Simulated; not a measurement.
Correlation energies from several functionals, in hartree. Species: P4+ [Ne] 3s1; Mo+ [Kr] 4d5; Pr12+ [Kr] 4d10 5s1. Method: non-relativistic Kohn-Sham, PBE, spin-polarised, spherical densities, point nucleus; computed with a radial shooting solver on a logarithmic mesh with Libxc functionals. Every spin shell is full or empty, so the densities are truly spherical. Functionals are evaluated on that one density, not self-consistently.

| functional | P4+ | Mo+ | Pr12+ |
|---|---|---|---|
| PW92 | -0.93642 | -3.7982 | -5.0065 |
| VWN5 | -0.94122 | -3.8159 | -5.0279 |
| PBE | -0.40708 | -2.0738 | -2.7283 |
| PBEsol | -0.48277 | -2.3581 | -3.0827 |
| P86 | -0.46394 | -2.3496 | -3.1137 |
| PW91 | -0.45515 | -2.2471 | -2.9704 |
| revTPSS | -0.41771 | -2.0996 | -2.7518 |
| SCAN | -0.40549 | -2.0717 | -2.7050 |
| B95 | -0.49680 | -2.4999 | -3.4613 |
| Tao-Mo | -0.36944 | -1.9923 | -2.6450 |

Run times: 3 timed runs behind this took 0.12 to 0.19 s of wall time each, on one thread (processor not recorded).
